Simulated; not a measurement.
Results at the PBE0-D4/def2-TZVP geometry: LUMO energy (PBE/def2-TZVPP) -0.74 eV; size of the dipole moment (B3LYP/def2-TZVPP) 2.65 D; HOMO energy (PBE/def2-TZVPP) -5.24 eV.

Each molecule was computed in one conformer, which needn't be the lowest.

Q: Which molecule gave them?
A. `FC([SiH3])[SiH2]S`
B. `CC(N)[SeH]`
C. `C=N[SiH2][AlH][SiH3]`
D. `C[C](=O)[Al]([CH3])[F]`

A: B. The others give `C=N[SiH2][AlH][SiH3]`: -3.11, 1.17, -5.76; `FC([SiH3])[SiH2]S`: -1.21, 1.17, -6.28; `C[C](=O)[Al]([CH3])[F]`: -2.78, 4.03, -5.09.

B3LYP here is the variant with VWN-RPA as its local correlation; programs differ in this.

Wall-clock time of a run on species here: PBE0-D4/def2-TZVP vibrational analysis, 1.9 min. It ran on 4 threads of Arm Neoverse V2. Shared host; development build.
